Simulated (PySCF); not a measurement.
An unknown gives this computed stick spectrum. Method used: TDDFT PBE0/def2-SVPD, vertical, gas phase, core orbitals frozen in the response (PySCF). Geometries: GFN2-xTB, one conformer each.

```
state  λ (nm)       f
   S1   278.3  0.0039
   S2   256.2  0.0000
   S3   224.2   0.070
   S4   198.0   0.094
   S5   184.4  0.0033
   S6   182.6  0.0008
   S7   174.5   0.237
   S8   172.4  0.0007
```

Triplets computed (Tamm–Dancoff): 3.79, 4.20, 4.60 eV.

Orbital energies (eV): HOMO-3 -9.48, HOMO-2 -8.49, HOMO-1 -7.74, HOMO -7.21, LUMO -1.11, LUMO+1 -0.70, LUMO+2 0.59.

**Question.** Which candidate is it?
A. `CCn1ncc(C)n1`
B. `CCn1ncc([SiH3])n1`
C. `[SiH3]c1ncccc1`
D. `CCN[Si@@](C)(N)O`
E. `C#CCn1ccnn1`

**Answer.** C. Its S1, at 4.46 eV, is the lowest among the candidates; the nearest of the others has S1 at 5.67 eV. S1 is HOMO→LUMO (99%). Löwdin shares by element: HOMO nitrogen 54%, carbon 22% or more, silicon 6% (atoms not listed hold the other 17%); LUMO carbon 52% or more, nitrogen 20% (atoms not listed hold the other 28%). At the same level the other candidates give, for their lowest levels:
- `CCN[Si@@](C)(N)O`: 210 nm (f 0.021); 187 nm (f 0.027); 185 nm (f 0.039); 179 nm (f 0.009); 174 nm (f 0.026); T1 5.77 eV; HOMO -6.71, LUMO 0.29 eV
- `C#CCn1ccnn1`: 219 nm (f 0.004); 190 nm (f 0.007); 188 nm (f 0.065); 180 nm (f 0.028); 178 nm (f 0.005); T1 4.69 eV; HOMO -7.66, LUMO -0.33 eV
- `CCn1ncc([SiH3])n1`: 198 nm (f 0.004); 195 nm (f 0.242); 178 nm (f 0.011); 175 nm (f 0.053); 174 nm (f 0.003); T1 4.87 eV; HOMO -7.59, LUMO -0.31 eV
- `CCn1ncc(C)n1`: 195 nm (f 0.186); 194 nm (f 0.017); 177 nm (f 0.003); 169 nm (f 0.011); 168 nm (f 0.002); T1 4.78 eV; HOMO -7.19, LUMO 0.05 eV

Run times: 5 timed runs behind this (TDDFT PBE0/def2-SVPD; inputs of 13 to 19 atoms) needed 23 s to 2.1 min of wall time each (median 44 s), on one thread of various Arm Neoverse and Intel Xeon processors (where recorded). Some hosts were shared, so the times are rough.
